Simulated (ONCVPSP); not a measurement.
Pseudopotential generation for Zr: ONCV, PBEsol, fully relativistic.

ONCVPSP 4.0.1 input, shortened (lines: element, Z, core and valence counts, functional; n l f; lmax; l rc ep ncon nbas qcut; lloc lpopt rc5 dvloc0; l nproj debl; icmod fcfact rcfact), PBEsol, fully relativistic:

```
  Zr 40.00    7    3  -116133      upf
    1    0    2.00
    2    0    2.00
    2    1    6.00
    3    0    2.00
    3    1    6.00
    3    2   10.00
    4    0    2.00
    4    1    6.00
    4    2    3.00
    5    0    1.00
    2
    0    2.55    0.00    5    9    2.60
    1    1.65    0.00    5    9    8.20
    2    2.35    0.00    4    8    6.50
    4    3    1.55    0.00
    0    2    3.80
    1    2    1.70
    2    3    0.70
    3    3.25    1.10
```

Open shells are filled in proportion to 2j + 1.

Q: Does the generator finish with these settings?

A: No. ONCVPSP 4.0.1 stopped with "optimize: ERROR ps0norm > uunorm, code will stop": the continuity conditions at rc already need more norm inside rc than the all-electron wave has, so norm conservation cannot be met. It happened in the s channel.

Run time: the ONCVPSP run behind this lasted 0.36 s of wall time on one thread (processor not recorded).
